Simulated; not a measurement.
Results of a calculation; reference values are marked as such.
Ionisation of the radium ion Ra18+, [Xe] 4f14 5d2, to Ra19+, [Xe] 4f14 5d1, under several functionals. Scalar-relativistic Kohn-Sham, spin-unpolarised, spherical densities, point nucleus; a radial shooting solver on a logarithmic mesh with Libxc functionals.

LDA (Slater exchange, Perdew-Wang correlation): E(Ra18+) (hartree) -24851.1972; Exc (hartree) -409.1872; IE (eV) 405.69; -e(HOMO) (eV) 392.76; <r> HOMO (bohr) 0.8610; IE error (eV) -3.3
PW91: E(Ra18+) (hartree) -24866.2458; Exc (hartree) -424.1394; IE (eV) 405.38; -e(HOMO) (eV) 392.47; <r> HOMO (bohr) 0.8616; IE error (eV) -3.6
XLYP: E(Ra18+) (hartree) -24866.6936; Exc (hartree) -424.5602; IE (eV) 405.08; -e(HOMO) (eV) 392.15; <r> HOMO (bohr) 0.8628; IE error (eV) -3.9
revPBE: E(Ra18+) (hartree) -24864.7388; Exc (hartree) -422.6491; IE (eV) 405.13; -e(HOMO) (eV) 392.24; <r> HOMO (bohr) 0.8611; IE error (eV) -3.9
B86b exchange with PBE correlation: E(Ra18+) (hartree) -24865.8056; Exc (hartree) -423.7010; IE (eV) 405.24; -e(HOMO) (eV) 392.33; <r> HOMO (bohr) 0.8614; IE error (eV) -3.8
exchange-only PBE: E(Ra18+) (hartree) -24859.6677; Exc (hartree) -417.5384; IE (eV) 403.56; -e(HOMO) (eV) 390.65; <r> HOMO (bohr) 0.8629; IE error (eV) -5.4
AM05: E(Ra18+) (hartree) -24851.9696; Exc (hartree) -409.9719; IE (eV) 405.40; -e(HOMO) (eV) 392.49; <r> HOMO (bohr) 0.8602; IE error (eV) -3.6
LDA (Slater exchange, VWN5 correlation): E(Ra18+) (hartree) -24851.2281; Exc (hartree) -409.2181; IE (eV) 405.71; -e(HOMO) (eV) 392.77; <r> HOMO (bohr) 0.8610; IE error (eV) -3.3

NIST Atomic Spectra Database: 409 eV (theoretical). Closest: LDA (Slater exchange, VWN5 correlation). The Delta-SCF values span 2.14 eV, the total energies 15.50 hartree. The highest occupied level is 5d. Spin polarisation and multiplet splitting are left out, so open shells lie too high by an amount that depends on their filling. Spin-orbit splitting is averaged out at the scalar-relativistic level.

Beside tabulated values, note that spin-unpolarised runs miss the spin-polarisation part of the exchange energy of open shells, and scalar-relativistic runs lack spin-orbit coupling.

Timing: 16 timed runs behind this took 0.16 to 0.17 s of wall time each (median 0.17 s), on one thread (processor not recorded).
